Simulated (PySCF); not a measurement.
B(F)(Cl)2(NH3) (BCl2FH3N), SMILES ClB(F)Cl.N (of its parts, which are bonded in the computed structure), neutral, multiplicity 1. Atoms are numbered in the order given.

```xyz
8

B      0.2177     0.2330     0.0000
F      1.4152     0.8817     0.0000
Cl    -0.1160    -0.7093     1.5518
Cl    -0.1160    -0.7093    -1.5518
N     -0.9149     1.4258     0.0000
H     -1.8530     1.0174     0.0000
H     -0.8124     2.0090     0.8365
H     -0.8124     2.0090    -0.8365
```
Charge 0, spin multiplicity 1.

The structure is a stationary point at B3LYP-D3(BJ)/def2-SVP. The structure was generated by enumeration; whether it is a known compound was not checked.

Computed with PySCF with CAM-B3LYP/def2-TZVP.

Atomic charges (e):

| atom | IAO | meta-Löwdin | Löwdin |
|---|---|---|---|
| B1 | 0.37 | 0.32 | -1.75 |
| F2 | -0.38 | [?] | 0.25 |
| Cl3 | -0.23 | -0.23 | 0.39 |
| Cl4 | -0.23 | -0.23 | 0.39 |
| N5 | -0.47 | [?] | 0.11 |
| H6 | 0.32 | [?] | 0.21 |
| H7 | 0.31 | [?] | 0.20 |
| H8 | 0.31 | [?] | 0.20 |

Q: Some entries are withheld; supply them. (Estimate from the structure and the level; the computed values follow.)

A: 
- F2, meta-Löwdin: -0.35
- N5, meta-Löwdin: -0.34
- H6, meta-Löwdin: 0.28
- H7, meta-Löwdin: 0.28
- H8, meta-Löwdin: 0.28

Q: Give the Mayer and Wiberg (Löwdin basis) orders of the bonds. (The exact figures need the calculation; the answer reports its results.)

A: 
```
bond    Mayer  Wiberg
------  -----  ------
B1–F2    1.13    1.98
B1–Cl3   1.13    1.89
B1–Cl4   1.13    1.89
B1–N5    0.70    1.08
N5–H6    0.90    0.90
N5–H7    0.90    0.89
N5–H8    0.90    0.89
```
